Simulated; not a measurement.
Correlation energies of `C[SiH](O)[SeH]` by basis set

```xyz
10

C     0.2010   -1.0050   -0.9418
Si    0.0887   -0.0216    0.6234
O    -1.5168    0.1398    0.9470
Se    1.1332    2.0063    0.4870
H     1.2436   -1.1988   -1.2000
H    -0.3152   -1.9609   -0.8209
H    -0.2675   -0.4661   -1.7682
H     0.8158   -0.6674    1.7490
H    -1.7571    0.7674    1.6310
H     0.3743    2.4064   -0.7063
```

The species carries charge 0 and has multiplicity 1. Correlated methods include outer-core shells of Se, which these sets cover unevenly. Scalar relativity is left out up to krypton. All single points use the PBE0-D4/def2-TZVP geometry. It is one conformer, not always the lowest. Frozen core, restricted reference.

| basis | HF (Eh) | MP2 corr. |
| --- | --- | --- |
| def2-SVP | -2804.60958 | -0.66806 |
| def2-TZVPP | -2805.15948 | -0.81891 |
| def2-QZVPP | -2805.22174 | -1.16370 |

**Question.** Estimate the CCSD correlation energy and the (T) correction in each basis where they were run (hartree).

**Answer.** 
```
     basis  CCSD corr.       (T)
  def2-SVP    -0.70629  -0.01758
def2-TZVPP    -0.85323  -0.03136
```

Wall-clock times of runs on this molecule (10 atoms): PBE0-D4/def2-SVP single point, 0.85 s; PBE0-D4/def2-QZVPP single point, 6 s; MP2/def2-QZVPP single point, 12 s; PBE0-D4/def2-TZVP vibrational analysis, 77 s. They ran on 4 threads of Intel Xeon 6975P-C. The hosts were shared, and the program was a development build.
